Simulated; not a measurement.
Values are calculated unless marked as measured or tabulated.
Polarisability of the mendelevium ion Md+, [Rn] 5f13 7s1, at imaginary frequency. Level of theory: scalar-relativistic Kohn-Sham, exchange-only LDA, spin-unpolarised, spherical densities, finite nucleus; Fermi nuclear charge, rms radius 5.89 fm (estimated from 0.836 A^(1/3) + 0.57 fm) (a radial shooting solver on a logarithmic mesh with Libxc functionals). Response by self-consistent Sternheimer equations with the Hartree and adiabatic exchange-only LDA kernel, the relativistic mass of each level held fixed and spin-orbit coupling left out.

w (hartree)  alpha1(iw) (bohr^3)
0.00266                    45.75
0.0143                     45.50
0.0360                     44.21
0.0697                     40.55
0.118                      33.88
0.186                      25.61
0.280                      18.16
0.413                      12.70
0.605                      9.009
0.892                      6.397
1.35                       4.351
2.12                       2.681
3.59                       1.399
6.94                      0.5455
17.5                      0.1221

Static values: alpha1 = 45.76 bohr^3 (6.780 angstrom^3; uncoupled 78.10). C6 = 387.6, triple-dipole C9 = 11600 atomic units. One-pole (London) frequency 4 C6 / (3 alpha1^2) = 0.247 hartree, against 0.331 for minus the highest occupied eigenvalue.

Timing: the calculation behind this took 1.1 s of wall time on one thread (processor not recorded).
